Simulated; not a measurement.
Consider the formal exchange of groups at a C–C bond: `F/C=C(\F)C(F)F` + `CCF` → `CC(F)C(F)F` + `F/C=C/F`.

Isolated molecules relaxed with PBE0-D4/def2-TZVP; ΔE leaves out vibrations. CBS: MP2 limit from def2 TZ/QZ plus the TZ coupled-cluster correction, frozen cores. Double bonds are as drawn, so ΔE can hold a change between cis and trans. DFT in def2-TZVPP. Each species was taken in one conformer, which may not be the lowest.

`F/C=C(\F)C(F)F`:

Z-matrix (Å, degrees):
```
C
F 1 1.351
F 1 1.355 2 108.0
C 1 1.492 2 110.3 3 120.3
H 1 1.096 2 108.9 3 -116.5
C 4 1.322 1 124.7 2 -3.8
F 4 1.331 1 113.0 2 175.4
F 6 1.325 4 121.8 1 179.5
H 6 1.081 4 122.9 1 -0.4
```

`CCF`:

Z-matrix (Å, degrees):
```
C
C 1 1.504
H 1 1.092 2 110.8
H 1 1.093 2 109.9 3 119.7
H 1 1.091 2 110.8 3 -120.6
F 2 1.386 1 110.1 3 60.3
H 2 1.094 1 111.6 3 179.4
H 2 1.094 1 111.6 3 -58.8
```

`CC(F)C(F)F`:

Cartesian coordinates in Å:
```
C 0.573 0.665 -0.947
C 0.146 -0.562 -0.190
F 1.257 -1.260 0.252
C -0.697 -0.261 1.035
F -1.898 0.226 0.632
F -0.111 0.679 1.810
H 1.172 1.317 -0.311
H 1.163 0.373 -1.817
H -0.305 1.215 -1.290
H -0.435 -1.241 -0.823
H -0.865 -1.152 1.648
```

`F/C=C/F`:

Z-matrix (Å, degrees):
```
C
C 1 1.319
F 1 1.334 2 120.4
H 1 1.083 2 124.9 3 180.0
F 2 1.335 1 120.4 3 -180.0
H 2 1.083 1 124.9 3 0.0
```

```tsv
species	BHLYP energy (Eh)
`F/C=C(\F)C(F)F`	-514.85484
`CCF`	-179.04856
`CC(F)C(F)F`	-416.85625
`F/C=C/F`	-277.05023
```

Work out ΔE.

ΔE = (-416.85625) + (-277.05023) − (-514.85484) − (-179.04856) = -0.00308 Eh = -8.1 kJ/mol. CCSD(T)/CBS gives -10.6 kJ/mol.

Largest T1 diagnostic among the species: 0.012.

Leaving LDA and LC-ωPBE aside and taking each functional with its dispersion term where it has one, the values, not all of them listed here, spread over 6.4 kJ/mol, from ωB97M-V to revPBE-D4. From BLYP to BHLYP (50 % exact exchange), in def2-TZVPP and without D4, ΔE moves by −4.0 kJ/mol. At CCSD(T), def2-SVP lies −4.5 kJ/mol from the extrapolated value and def2-TZVPP +0.4 kJ/mol.

Wall-clock times of runs on species here (6 to 11 atoms): LC-wPBE/def2-TZVPP single point (2 runs), 0.6 to 2.4 s each on 4 threads; PBE-D4/def2-TZVPP single point (4 runs), 0.55 to 2.9 s each on 2 to 4 threads; CCSD(T)/def2-SVP single point (4 runs), 0.6 to 12 s each on 2 to 4 threads; B97M-V/def2-TZVPP single point (4 runs), 1.4 to 12 s each on 2 to 4 threads; PBE0-D4/def2-TZVP relaxation (4 runs), 4.5 to 31 s each on 2 to 4 threads; CCSD(T)/def2-TZVPP single point (4 runs), 8 s to 6 min each on 2 to 4 threads. They ran on Arm Neoverse V1 or Intel Xeon Platinum 8488C (where recorded). Some hosts were shared, so the times are rough. The program was a development build.
